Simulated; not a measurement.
Task: At III, 83 electrons, occupied as [Hg] 6p3. Method: non-relativistic Kohn-Sham, exchange-only B88, spin-polarised, spherical densities, point nucleus; open shells are filled with parallel spins first (spin-orbit coupling, left out, can overturn this in heavy ions); relativity is left out, which matters for an element this heavy; computed with a radial shooting solver on a logarithmic mesh with Libxc functionals. Some entries of the table are withheld. Estimate them.

orbital  occ.  eigenvalue (hartree)  <r> (bohr)
1s up       1             -3130.326     0.01780
1s down     1             -3130.324     0.01780
2s up       1             -532.7692     0.07474
2s down     1             -532.7684     0.07474
2p up       3             -513.8674     0.06309
2p down     3             -513.8658     0.06309
3s up       1             -129.7357      0.1874
3s down     1             -129.7344      0.1874
3p up       3             -120.6598      0.1781
3p down     3             -120.6582      0.1781
3d up       5             -103.7058      0.1549
3d down     5             -103.7044      0.1549
4s up       1             -30.48150      0.4066
4s down     1             -30.47897      0.4066
4p up       3             -26.43332      0.4081
4p down     3             -26.43059      0.4081
4d up       5             -18.93175      0.4093
4d down     5             -18.92888      0.4093
4f up       7              -8.68340      0.4096
4f down     7              -8.68035      0.4095
5s up       1              -6.08930      0.8804
5s down     1              -6.08180      0.8800
5p up       3              -4.66059      0.9343
5p down     3              -4.65226      0.9330
5d up       5                   (1)       1.108
5d down     5                   (2)       1.099
6s up       1              -1.17687       2.116
6s down     1              -1.07804       2.098
6p up       3              -0.84344       2.425
6p down     0              -0.73882       2.446

Result: 
(1) 5d up eigenvalue (hartree): -2.27635
(2) 5d down eigenvalue (hartree): -2.26005

Cost: the calculation behind this took 0.28 s of wall time on one thread (processor not recorded).
